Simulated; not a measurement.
All-electron atom: U I in [Rn] 5f3 7s2 7d1 (not the ground configuration).

Method: Dirac Kohn-Sham, LDA (Slater exchange, Perdew-Wang correlation), spin-unpolarised, spherical densities, finite nucleus; open shells fill j = l - 1/2 first; Fermi nuclear charge, rms radius 5.8571 fm; computed with a radial shooting solver on a logarithmic mesh with Libxc functionals.

Energy parts (eV):
part                       energy
total                  -763299.31
kinetic                 933002.92
electron-nucleus      -1968225.78
Hartree                 284551.85
exchange-correlation    -12628.30

Orbitals (lengths in bohr, moments of r in powers of bohr; r(90%) holds 90 % of the orbital's charge):
1s1/2: occ. 2; eigenvalue (eV) -115564.8; <1/r> 122.3; <r> 0.01367; r(90%) 0.0253
2s1/2: occ. 2; eigenvalue (eV) -21590.32; <1/r> 30.94; <r> 0.05659; r(90%) 0.0895
2p1/2: occ. 2; eigenvalue (eV) -20848.03; <1/r> 30.94; <r> 0.04578; r(90%) 0.0775
2p3/2: occ. 4; eigenvalue (eV) -17025.32; <1/r> 22.78; <r> 0.05600; r(90%) 0.0910
3s1/2: occ. 2; eigenvalue (eV) -5452.907; <1/r> 11.26; <r> 0.1473; r(90%) 0.218
3p1/2: occ. 2; eigenvalue (eV) -5109.239; <1/r> 11.18; <r> 0.1383; r(90%) 0.209
3p3/2: occ. 4; eigenvalue (eV) -4228.677; <1/r> 9.026; <r> 0.1567; r(90%) 0.235
3d3/2: occ. 4; eigenvalue (eV) -3673.388; <1/r> 8.932; <r> 0.1351; r(90%) 0.210
3d5/2: occ. 6; eigenvalue (eV) -3494.510; <1/r> 8.497; <r> 0.1405; r(90%) 0.217
4s1/2: occ. 2; eigenvalue (eV) -1391.342; <1/r> 4.830; <r> 0.3204; r(90%) 0.459
4p1/2: occ. 2; eigenvalue (eV) -1235.505; <1/r> 4.725; <r> 0.3184; r(90%) 0.462
4p3/2: occ. 4; eigenvalue (eV) -1005.687; <1/r> 3.980; <r> 0.3551; r(90%) 0.513
4d3/2: occ. 4; eigenvalue (eV) -754.4459; <1/r> 3.802; <r> 0.3518; r(90%) 0.522
4d5/2: occ. 6; eigenvalue (eV) -712.1493; <1/r> 3.648; <r> 0.3628; r(90%) 0.537
4f5/2: occ. 6; eigenvalue (eV) -381.6703; <1/r> 3.382; <r> 0.3521; r(90%) 0.546
4f7/2: occ. 8; eigenvalue (eV) -370.6508; <1/r> 3.325; <r> 0.3575; r(90%) 0.554
5s1/2: occ. 2; eigenvalue (eV) -312.6232; <1/r> 2.146; <r> 0.6678; r(90%) 0.943
5p1/2: occ. 2; eigenvalue (eV) -251.8307; <1/r> 2.036; <r> 0.6945; r(90%) 0.989
5p3/2: occ. 4; eigenvalue (eV) -197.1608; <1/r> 1.758; <r> 0.7743; r(90%) 1.10
5d3/2: occ. 4; eigenvalue (eV) -107.6713; <1/r> 1.534; <r> 0.8686; r(90%) 1.27
5d5/2: occ. 6; eigenvalue (eV) -99.5792; <1/r> 1.476; <r> 0.8971; r(90%) 1.31
5f5/2: occ. 3; eigenvalue (eV) -8.2277; <1/r> 0.9277; <r> 1.450; r(90%) 2.36
5f7/2: occ. 0; eigenvalue (eV) -7.3850; <1/r> 0.9017; <r> 1.496; r(90%) 2.45
6s1/2: occ. 2; eigenvalue (eV) -52.2228; <1/r> 0.9049; <r> 1.473; r(90%) 2.09
6p1/2: occ. 2; eigenvalue (eV) -34.5874; <1/r> 0.8018; <r> 1.645; r(90%) 2.37
6p3/2: occ. 4; eigenvalue (eV) -25.5662; <1/r> 0.6868; <r> 1.880; r(90%) 2.71
7s1/2: occ. 2; eigenvalue (eV) -7.3872; <1/r> 0.3389; <r> 3.724; r(90%) 5.36
7d3/2: occ. 1; eigenvalue (eV) -0.7339; <1/r> 0.1128; <r> 10.88; r(90%) 16.0
7d5/2: occ. 0; eigenvalue (eV) -0.7018; <1/r> 0.1095; <r> 11.19; r(90%) 16.3

The highest occupied level is 7d3/2 at -0.734 eV. The configuration is held as typed, so some empty levels lie below it. Summed over all electrons, <r^2> = 218.1 bohr^2, which gives a Langevin (diamagnetic) susceptibility term of -173 x 10^-6 cm^3/mol. The density falls to 0.001 e/bohr^3 at r = 5.05 bohr. The electron density at the nucleus is 6.109e+06 e/bohr^3.

Time and hardware: the run behind this took 0.21 s of wall time on one thread (processor not recorded).
